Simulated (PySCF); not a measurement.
Members of one series of related molecules.

All values: wB97X-D/def2-SVPD (PySCF) at PBE0-D3(BJ)/def2-SVP geometries, gas phase, one conformer each. Core orbitals are frozen in the response; Δα² is half the sum of the squared differences of the principal polarisabilities.

Question: Rank by HOMO–LUMO gap, highest first.
A. `CO[SiH2]OCS(=O)(=O)O`
B. `CO[SiH2]OCC=O`
C. `O=S(CO[SiH2]OC)(C)=O`
D. `CO[SiH2]OCC1CC1`

Answer: D (12.20 eV), A (11.87 eV), C (11.72 eV), B (10.48 eV).

All values together:

| SMILES | formula | μ (D) | HOMO (eV) | LUMO (eV) | α (Å³) | Δα (Å³) | electrons | α per electron (Å³) | ΔSCF removal energy (eV) |
| --- | --- | --- | --- | --- | --- | --- | --- | --- | --- |
| CO[SiH2]OCC=O | C3H8O3Si | 3.70 | -9.58 | 0.90 | 10.79 | 3.26 | 64 | 0.169 | 10.13 |
| CO[SiH2]OCC1CC1 | C5H12O2Si | 0.88 | -10.00 | 2.20 | 13.46 | 3.57 | 72 | 0.187 | 10.12 |
| CO[SiH2]OCS(=O)(=O)O | C2H8O5SSi | 3.56 | -10.53 | 1.34 | 12.96 | 3.43 | 90 | 0.144 | 10.70 |
| CO[SiH2]OCS(C)(=O)=O | C3H10O4SSi | 4.36 | -10.03 | 1.69 | 14.17 | 3.52 | 90 | 0.157 | 10.18 |

Conformers: `[CH3:1][O:2][SiH2:3][O:4][CH2:5][CH:6]=[O:7]` with C1–O2–Si3–O4 -153°, O2–Si3–O4–C5 55°, Si3–O4–C5–C6 -177°, O4–C5–C6–O7 -174°; `[CH3:1][O:2][SiH2:3][O:4][CH2:5][CH:6]1[CH2:7][CH2:8]1` with C1–O2–Si3–O4 63°, O2–Si3–O4–C5 63°, Si3–O4–C5–C6 81°, O4–C5–C6–C7 75°; `[CH3:1][O:2][SiH2:3][O:4][CH2:5][S:6](=[O:7])(=[O:8])[OH:9]` with C1–O2–Si3–O4 67°, O2–Si3–O4–C5 132°, Si3–O4–C5–S6 79°, O4–C5–S6–O7 -169°, C5–S6–O9–H -99°; `[CH3:1][O:2][SiH2:3][O:4][CH2:5][S:6]([CH3:7])(=[O:8])=[O:9]` with C1–O2–Si3–O4 64°, O2–Si3–O4–C5 136°, Si3–O4–C5–S6 68°, O4–C5–S6–C7 66°.

Time and hardware: 4 timed runs behind this (TDDFT wB97X-D/def2-SVPD; inputs of 15 to 20 atoms) took 2.7 to 7.5 min of wall time each, on one thread of AMD EPYC 9B45 or Intel Xeon 6975P-C. The hosts were shared, so the times are rough.
